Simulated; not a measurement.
Pu, configuration [Xe] 4f14 5d10 5f6 6s1 6p6 7s2 7p1 (not the ground configuration).

Calculated with a radial shooting solver on a logarithmic mesh with Libxc functionals: Dirac Kohn-Sham, PW91, spin-unpolarised, spherical densities, finite nucleus; open shells fill j = l - 1/2 first; Fermi nuclear charge, rms radius 5.8948 fm.

Energy parts (hartree):
part                       energy
total                 -29670.3503
kinetic                36705.7837
electron-nucleus      -76901.6466
Hartree                11025.7920
exchange-correlation    -500.2794

Orbitals (lengths in bohr, moments of r in powers of bohr; r(max) is where P^2 peaks):
| orbital | occ. | eigenvalue (hartree) | r(max) | <1/r> |
|---|---|---|---|---|
| 1s1/2 | 2 | -4479.112 | 0.007818 | 127.3 |
| 2s1/2 | 2 | -843.5687 | 0.04699 | 32.34 |
| 2p1/2 | 2 | -815.0662 | 0.03331 | 32.35 |
| 2p3/2 | 4 | -658.4465 | 0.04250 | 23.37 |
| 3s1/2 | 2 | -214.5063 | 0.1328 | 11.75 |
| 3p1/2 | 2 | -201.2973 | 0.1226 | 11.66 |
| 3p3/2 | 4 | -165.0083 | 0.1409 | 9.288 |
| 3d3/2 | 4 | -143.8594 | 0.1081 | 9.192 |
| 3d5/2 | 6 | -136.5827 | 0.1129 | 8.722 |
| 4s1/2 | 2 | -55.41926 | 0.2951 | 5.039 |
| 4p1/2 | 2 | -49.38148 | 0.2907 | 4.933 |
| 4p3/2 | 4 | -39.81743 | 0.3258 | 4.116 |
| 4d3/2 | 4 | -30.14729 | 0.3132 | 3.938 |
| 4d5/2 | 6 | -28.39969 | 0.3232 | 3.774 |
| 4f5/2 | 6 | -15.67639 | 0.2735 | 3.515 |
| 4f7/2 | 8 | -15.21252 | 0.2778 | 3.453 |
| 5s1/2 | 2 | -12.49915 | 0.6098 | 2.251 |
| 5p1/2 | 2 | -10.10909 | 0.6258 | 2.140 |
| 5p3/2 | 4 | -7.78805 | 0.6981 | 1.834 |
| 5d3/2 | 4 | -4.27167 | 0.7505 | 1.612 |
| 5d5/2 | 6 | -3.92658 | 0.7740 | 1.549 |
| 6s1/2 | 1 | -1.96540 | 1.294 | 0.9472 |
| 6p1/2 | 2 | -1.26663 | 1.407 | 0.8403 |
| 6p3/2 | 4 | -0.88768 | 1.604 | 0.7120 |
| 5f5/2 | 6 | -0.26454 | 0.9799 | 1.010 |
| 5f7/2 | 0 | -0.22497 | 0.9998 | 0.9806 |
| 7s1/2 | 2 | -0.19995 | 3.279 | 0.3327 |
| 6d3/2 | 0 | -0.14838 | 2.196 | 0.4507 |
| 6d5/2 | 0 | -0.12533 | 2.313 | 0.4227 |
| 7p1/2 | 1 | -0.08640 | 4.093 | 0.2552 |
| 7p3/2 | 0 | -0.05805 | 4.770 | 0.2141 |

The highest occupied level is 7p1/2 at -2.351 eV. The configuration is held as typed, so some empty levels lie below it. The density falls to 0.001 e/bohr^3 at r = 5.51 bohr.

Cost: the run behind this needed 0.22 s of wall time on one thread of Arm Neoverse V2. The host was shared, so the time is rough.
